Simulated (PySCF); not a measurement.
Steps of a relaxation of La(mal)3

La(mal)3 (singlet). PySCF 2.14.0, RKS TPSS, La lcecp-1-SVP with ECP46, O def2-SVP, C def2-SVP, H def2-SVP; non-relativistic Hamiltonian with scalar-relativistic core potentials where named; density fitting; no spin-orbit coupling. Origin of the start: template. Columns: position (Å) and force (eV/Å). Energies are counted from the last step; some of the 15 steps are shown. Forces carry noise of the integration grid, about 0.01 to 0.03 eV/Å.

Run from Python with OMP_NUM_THREADS=8. Where DIIS fails, smearing, a level shift and second-order steps follow.
It took 6.5 min on 8 threads of Arm Neoverse V1, with other jobs on the host, from the converged density of the start.

```xyz
25
step 0  E = 0.508 eV
La    0.0000    0.0000    0.0000     0.00    0.00    0.00
O     2.1433   -0.7000    1.2124    -1.15    0.07   -0.05
O     2.1433    0.7000   -1.2124    -1.15   -0.07    0.05
C     3.4033   -0.6200    1.0739    -0.27    0.11   -0.18
C     3.4033    0.6200   -1.0739    -0.27   -0.11    0.18
C     4.0633    0.0000    0.0000     0.08    0.00    0.00
H     4.0033   -1.0850    1.8793     0.23   -0.02    0.02
H     4.0033    1.0850   -1.8793     0.23    0.02   -0.02
H     5.1433    0.0000    0.0000     0.54    0.00    0.00
O    -0.4654    2.2061    1.2124     0.50   -1.04   -0.05
O    -1.6779    1.5061   -1.2124     0.64   -0.96    0.05
C    -1.1647    3.2573    1.0739     0.04   -0.29   -0.17
C    -2.2386    2.6373   -1.0739     0.23   -0.18    0.17
C    -2.0316    3.5189    0.0000    -0.04    0.07    0.00
H    -1.0620    4.0094    1.8793    -0.10    0.21    0.02
H    -2.9413    2.9244   -1.8793    -0.13    0.19   -0.02
H    -2.5716    4.4542    0.0000    -0.27    0.47    0.00
O    -1.6779   -1.5061    1.2124     0.64    0.96   -0.05
O    -0.4654   -2.2061   -1.2124     0.50    1.04    0.05
C    -2.2386   -2.6373    1.0739     0.23    0.18   -0.17
C    -1.1647   -3.2573   -1.0739     0.04    0.29    0.17
C    -2.0316   -3.5189    0.0000    -0.04   -0.07    0.00
H    -2.9413   -2.9244    1.8793    -0.13   -0.19    0.02
H    -1.0620   -4.0094   -1.8793    -0.10   -0.21   -0.02
H    -2.5716   -4.4542    0.0000    -0.27   -0.47    0.00
```

```xyz
25
step 5  E = 0.014 eV
La    0.0000    0.0000    0.0000     0.00    0.00    0.00
O     1.9892   -0.6635    1.2394     0.01   -0.02    0.07
O     1.9892    0.6635   -1.2394     0.01    0.02   -0.07
C     3.2528   -0.5917    1.0880     0.03    0.00   -0.02
C     3.2528    0.5917   -1.0880     0.03    0.00    0.03
C     3.9254    0.0000    0.0000    -0.05    0.00    0.00
H     3.8778   -1.0419    1.8898    -0.01    0.02    0.00
H     3.8778    1.0419   -1.8898    -0.01   -0.02    0.00
H     5.0197    0.0000    0.0000    -0.01    0.00    0.00
O    -0.4200    2.0544    1.2394    -0.01    0.02    0.07
O    -1.5692    1.3909   -1.2394    -0.01    0.00   -0.08
C    -1.1139    3.1129    1.0880    -0.01    0.02   -0.02
C    -2.1388    2.5211   -1.0880    -0.01    0.02    0.02
C    -1.9627    3.3995    0.0000     0.02   -0.04    0.00
H    -1.0366    3.8792    1.8898    -0.01   -0.01    0.00
H    -2.8412    2.8373   -1.8898     0.02    0.00    0.00
H    -2.5098    4.3472    0.0000     0.01   -0.01    0.00
O    -1.5692   -1.3909    1.2394    -0.01    0.00    0.08
O    -0.4200   -2.0544   -1.2394    -0.01   -0.02   -0.07
C    -2.1388   -2.5211    1.0880    -0.01   -0.02   -0.02
C    -1.1139   -3.1129   -1.0880    -0.01   -0.02    0.02
C    -1.9627   -3.3995    0.0000     0.02    0.04    0.00
H    -2.8412   -2.8373    1.8898     0.02    0.00    0.00
H    -1.0366   -3.8792   -1.8898    -0.01    0.01    0.00
H    -2.5099   -4.3472    0.0000     0.01    0.01    0.00
```

```xyz
25
step 9  E = 0.005 eV
La    0.0000    0.0000    0.0000     0.00    0.00    0.00
O     1.9805   -0.6243    1.2845     0.00    0.02   -0.04
O     1.9805    0.6243   -1.2845     0.00   -0.02    0.04
C     3.2420   -0.5453    1.1173     0.01    0.01    0.01
C     3.2420    0.5453   -1.1173     0.01   -0.01   -0.01
C     3.9052    0.0000    0.0000     0.01    0.00    0.00
H     3.8782   -0.9467    1.9358    -0.01    0.00    0.00
H     3.8782    0.9467   -1.9358    -0.01    0.00    0.00
H     4.9996    0.0000    0.0000    -0.01    0.00    0.00
O    -0.4496    2.0273    1.2845    -0.04   -0.01   -0.04
O    -1.5309    1.4030   -1.2845     0.03    0.01    0.03
C    -1.1487    3.0804    1.1173    -0.01    0.00    0.01
C    -2.0933    2.5350   -1.1173     0.00    0.01   -0.01
C    -1.9526    3.3820    0.0000     0.00    0.01    0.00
H    -1.1193    3.8320    1.9358     0.01   -0.01    0.00
H    -2.7590    2.8853   -1.9358     0.00   -0.01    0.00
H    -2.4998    4.3298    0.0000     0.00   -0.01    0.00
O    -1.5309   -1.4030    1.2845     0.03   -0.02   -0.03
O    -0.4496   -2.0273   -1.2845    -0.04    0.01    0.04
C    -2.0933   -2.5350    1.1173     0.01   -0.01    0.01
C    -1.1488   -3.0804   -1.1173    -0.01    0.00   -0.01
C    -1.9526   -3.3820    0.0000     0.00   -0.01    0.00
H    -2.7590   -2.8853    1.9358     0.00    0.01    0.00
H    -1.1193   -3.8320   -1.9358     0.01    0.01    0.00
H    -2.4998   -4.3298    0.0000     0.00    0.01    0.00
```

Where does the relaxation end?

It converges at step 14 in D3:
```xyz
25
step 14  E = 0
La    0.0000    0.0000    0.0000
O     1.9865   -0.5141    1.3181
O     1.9865    0.5141   -1.3181
C     3.2492   -0.4521    1.1547
C     3.2492    0.4521   -1.1547
C     3.9178    0.0000    0.0000
H     3.8775   -0.7893    2.0073
H     3.8775    0.7893   -2.0073
H     5.0119    0.0000    0.0000
O    -0.5481    1.9774    1.3181
O    -1.4384    1.4633   -1.3181
C    -1.2331    3.0399    1.1547
C    -2.0161    2.5878   -1.1547
C    -1.9589    3.3929    0.0000
H    -1.2552    3.7527    2.0073
H    -2.6223    2.9634   -2.0073
H    -2.5059    4.3404    0.0000
O    -1.4384   -1.4633    1.3181
O    -0.5481   -1.9774   -1.3181
C    -2.0161   -2.5878    1.1547
C    -1.2331   -3.0399   -1.1547
C    -1.9589   -3.3929    0.0000
H    -2.6223   -2.9633    2.0073
H    -1.2552   -3.7527   -2.0073
H    -2.5059   -4.3404    0.0000
```

How did the contacts change?


| contact | start (Å) | end (Å) |
| --- | --- | --- |
| La1–O2 (mal) | 2.560 | 2.439 |
| La1–O11 (mal) | 2.560 | 2.439 |
| La1–O19 (mal) | 2.560 | 2.439 |
| La1–O3 (mal) | 2.560 | 2.439 |
| La1–O18 (mal) | 2.560 | 2.439 |


No frequency check is given that shows the relaxed geometry to be a minimum.
